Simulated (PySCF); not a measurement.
# Which orbitals make which state

C₄H₁₁FSi₂.
Z-matrix (Å and degrees, GFN2-xTB geometry), rows numbered from 1:
```
C 
C   1  1.5241
Si  2  1.9299  1  115.65
C   3  1.9211  2   87.97  1  -117.58
Si  4  1.9163  3   92.17  2    -2.02
C   5  1.9180  2  111.78  1  -128.06
F   6  1.3819  5  110.10  2  -168.12
H   1  1.0891  2  110.91  3   -67.07
H   1  1.0890  2  111.05  3   172.76
H   1  1.0876  2  110.65  3    52.81
H   2  1.0922  1  107.76  3   127.05
H   3  1.4633  2  113.91  1    -1.67
H   3  1.4645  2  114.51  1   126.02
H   4  1.0863  3  115.10  2  -121.30
H   4  1.0861  3  113.91  2   115.56
H   5  1.4658  2  117.05  1    -2.46
H   6  1.0923  5  112.87  2    73.49
H   6  1.0925  5  112.57  2   -49.71
```

Computed, not measured: TDDFT CAM-B3LYP/def2-SVPD, vertical, gas phase, core orbitals frozen in the response in PySCF 2.14.0, density-fitted response routines.

Orbital energies (eV): HOMO-3 -10.12, HOMO-2 -9.56, HOMO-1 -9.47, HOMO -8.85, LUMO 0.66, LUMO+1 1.19, LUMO+2 1.44.

Computed singlets:

```csv
state,E (eV),f
S1,6.26,0.0064
S2,6.96,0.0026
S3,7.04,0.0008
S4,7.21,0.094
S5,7.30,0.052
S6,7.46,0.012
S7,7.51,0.012
S8,7.55,0.018
```

Task: Which orbital pair leads each of S1 and S3, and how does its energy difference Δε compare with the excitation energy?

Result: 

```csv
state,leading configuration,weight,Δε (eV),E (eV),E − Δε (eV),f,other configurations
S1,HOMO→LUMO,0.92,9.50,6.26,-3.24,0.0064,–
S3,HOMO-1→LUMO,0.92,10.12,7.04,-3.08,0.0008,–
```

E − Δε runs from -3.24 to -3.08 eV. Among themselves, these states come in the order of their orbital differences.

H and L stand for HOMO and LUMO. The other states: S2 6.96 eV, f 0.0026, H→L+2 (34%), H→L+1 (25%), H→L+3 (20%); S4 7.21 eV, f 0.094, H-2→L (55%), H→L+2 (24%), H→L+1 (8%); S5 7.30 eV, f 0.052, H→L+1 (48%), H-2→L (17%), H→L+3 (11%); S6 7.46 eV, f 0.012, H-3→L (42%), H-1→L+2 (8%); S7 7.51 eV, f 0.012, H-1→L+2 (29%), H-1→L+1 (22%), H-1→L+3 (10%); S8 7.55 eV, f 0.018, H-2→L+2 (36%), H-2→L+3 (19%), H-2→L+1 (14%).

Task: Which computed triplets share their leading configuration (75% or more) with a singlet, and how far apart are the partners?

Result: 

```
configuration  triplet  E(T) (eV)  singlet  E(S) (eV)  E(S) − E(T) (eV)
    HOMO→LUMO       T1       5.96       S1       6.26             +0.30
```

The 3 triplets are Tamm–Dancoff values, the singlets full response.

Summed over the main configurations (up to three a state, each over 8%) of all 8 singlets, the electron leaves HOMO with weight 2.61, HOMO-1 with weight 1.62, HOMO-2 with weight 1.41 and HOMO-3 with weight 0.42.

Hardware: an Arm Neoverse V1 with one thread (shared host). Cost: 63 s, 1.1 GiB resident at most.

One conformer stands for the species.
